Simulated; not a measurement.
Start from `C=CCC=C` and change one atom or group to get `C=C[CH2][AlH][Cl]`.

PBE0-D4/def2-TZVP geometries, multiplicity 1. Each molecule was computed in one conformer, which needn't be the lowest.

```
                                      property  `C=CCC=C`
zero-point energy (PBE0-D4/def2-TZVP) / kJ/mol      298.2
           LUMO energy (B3LYP/def2-TZVPP) / eV      -0.39
            LUMO energy (PBE0/def2-TZVPP) / eV      -0.16
size of the dipole moment (PBE/def2-TZVPP) / D       0.13
         HOMO energy (ωB97M-V/def2-TZVPP) / eV      -9.62
           HOMO energy (B3LYP/def2-TZVPP) / eV      -7.16
```

Task: What does the change do to each property? (An estimate is asked.)

Result: the program gave:
| property | `C=C[CH2][AlH][Cl]` | shift |
| --- | --- | --- |
| zero-point energy (PBE0-D4/def2-TZVP) / kJ/mol | 206.1 | -92.1 |
| LUMO energy (B3LYP/def2-TZVPP) / eV | -1.27 | -0.88 |
| LUMO energy (PBE0/def2-TZVPP) / eV | -1.08 | -0.92 |
| size of the dipole moment (PBE/def2-TZVPP) / D | 2.54 | 2.41 |
| HOMO energy (ωB97M-V/def2-TZVPP) / eV | -9.23 | 0.39 |
| HOMO energy (B3LYP/def2-TZVPP) / eV | -6.92 | 0.24 |

With PBE0 the HOMO rises by 0.24 eV and the LUMO falls by 0.92 eV, so the gap narrows by about 1.16 eV. PBE moves the HOMO by 0.20 eV and ωB97M-V by 0.39 eV. The zero-point energy changes by -92.1 kJ/mol with -6 modes. Dipoles are sizes alone; their direction can turn.

B3LYP here is the variant with VWN-RPA as its local correlation; programs differ in this.

Wall-clock times of runs on species here (11 to 13 atoms): PBE0-D4/def2-TZVPP single point (2 runs), 2.4 to 2.9 s each; B97M-V/def2-TZVPP single point (2 runs), 7 s each; wB97M-V/def2-TZVPP single point (2 runs), 8 to 9.5 s each; PBE0-D4/def2-TZVP relaxation (2 runs), 17 to 35 s each; PBE0-D4/def2-TZVP vibrational analysis (2 runs), 2.5 to 2.6 min each. They ran on 4 threads of AMD EPYC 7B13 or AMD EPYC 7R43. The hosts were shared with other jobs. The program was a development build.
